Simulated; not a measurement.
Results of a calculation; reference values are marked as such.
Species: the lead ion Pb4+. Configuration: [Kr] 4d10 4f14 5s2 5p5 5d10 5f1 (not the ground configuration). Code: a radial shooting solver on a logarithmic mesh with Libxc functionals. Model: Dirac Kohn-Sham, B86b exchange with PBE correlation, spin-unpolarised, spherical densities, point nucleus; open shells fill j = l - 1/2 first.

Radial electron density D(r) = 4 pi r^2 rho(r):

r (bohr)  D(r) (e/bohr)
0.001127          15.21
0.001311          18.82
0.001527          23.17
0.001777          28.36
0.002086          34.82
0.002428          41.98
0.002827          50.15
0.003291          59.26
0.003831          69.18
0.00446           79.60
0.005192          90.10
0.006044          100.1
0.007037          108.8
0.008192          115.6
0.009537          119.6
0.0111            120.5
0.01292           118.4
0.01505           114.2
0.01752           109.5
0.02039           106.5
0.02393           107.9
0.02786           114.9
0.03243           126.8
0.03776           140.5
0.04395           151.1
0.05117           153.8
0.05957           147.0
0.06935           134.3
0.08073           123.8
0.09398           123.0
0.1094            132.4
0.1274            143.3
0.1483            142.8
0.1726            125.7
0.201             100.6
0.234             83.93
0.2745            84.78
0.3196            94.42
0.3721            96.34
0.4332            83.00
0.5043            60.77
0.5871            41.20
0.6834            30.23
0.7956            25.85
0.9262            23.11
1.078             19.06
1.255             13.81
1.461             8.732
1.701             4.850
1.981             2.418
2.306             1.148
2.684            0.5809
3.15             0.3277
3.667            0.1985
4.269            0.1078
4.97            0.04758
5.786           0.01595
6.735          0.003834
7.841         0.0006232

D(r) has 4 maxima, at r = 0.0108, 0.0496, 0.137, 0.352 bohr, and minima at 0.0212, 0.0882, 0.251 bohr, inside which lie 2.03, 11.05, 30.16 electrons.

Cost: the run behind this took 0.23 s on one thread (processor not recorded).
